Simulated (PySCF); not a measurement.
Species: 1-bromo-1-cyclohexene, C6H9Br.
Structure used (PBE0-D3(BJ)/def2-SVP), in Å, numbered top down from 1:
```
atom  x, y, z in Å
Br1    2.5152    0.7494   -0.1412
C2     0.7408    0.1075    0.0653
C3    -0.2835    0.9650    0.0925
C4    -1.6992    0.5107    0.3004
C5    -1.7787   -0.9212    0.8172
C6    -0.8330   -1.8289    0.0422
C7     0.6172   -1.3787    0.2016
H8    -0.0963    2.0345   -0.0369
H9    -2.2038    1.2021    0.9961
H10   -2.2502    0.6051   -0.6547
H11   -1.5009   -0.9373    1.8856
H12   -2.8139   -1.2912    0.7558
H13   -0.9344   -2.8755    0.3687
H14   -1.1031   -1.8049   -1.0278
H15    1.2621   -1.8684   -0.5456
H16    1.0189   -1.6812    1.1858
```

Computed with PySCF at B3LYP/def2-SVPD, non-relativistic, on one gas-phase PBE0-D3(BJ)/def2-SVP geometry that isn't relaxed in the solvent. The solvent is an IEF-PCM continuum (van der Waals radii × 1.2), and excitations are vertical TDDFT with non-equilibrium linear response and a frozen core. The model holds no explicit solvent molecules, cavitation or dispersion. Spin–orbit coupling is left out although an atom past zinc is present.

```json
{"run": "gas", "E − E(gas) (kcal/mol)": "0.00", "HOMO (eV)": "-6.60", "HOMO–LUMO gap (eV)": "6.37", "dipole (D)": "2.28", "lowest singlet (eV)": "5.29", "static polarisability (au)": "92.7"}
{"run": "P", "E − E(gas) (kcal/mol)": "-1.74", "HOMO (eV)": "-6.59", "HOMO–LUMO gap (eV)": "6.42", "dipole (D)": "2.86", "lowest singlet (eV)": "5.26", "static polarisability (au)": "117.6"}
{"run": "Q", "E − E(gas) (kcal/mol)": "-2.29", "HOMO (eV)": "-6.60", "HOMO–LUMO gap (eV)": "6.42", "dipole (D)": "3.04", "lowest singlet (eV)": "5.25", "static polarisability (au)": "128.2"}
```

Q: The runs were made in acetone and chloroform. Which run belongs to which solvent?

A: P = chloroform, Q = acetone. The dielectric constants are 4.711 (chloroform), 20.49 (acetone), and the energy falls further as ε rises. The optical constants n² used for the excitations are 2.09, 1.85 in the same order. In this model the ground state sees the solvent through ε alone.

Q: How constant is the ratio of the lowering to (ε − 1)/(2ε + 1)?

A: 
| solvent | (ε − 1)/(2ε + 1) | E − E(gas) (kcal/mol) | ratio (kcal/mol) | polarisation term (kcal/mol) |
| --- | --- | --- | --- | --- |
| chloroform | 0.356 | -1.74 | -4.9 | -1.95 |
| acetone | 0.464 | -2.29 | -4.9 | -2.65 |

The ratio changes by +0.9 % in size from chloroform to acetone. The polarisation term is half the interaction of the solute with the induced surface charges.

Cost: 3 timed runs behind this (TDDFT B3LYP/def2-SVPD; inputs of 16 atoms) needed 99 s to 2 min of wall time each, on one thread (processor not recorded).
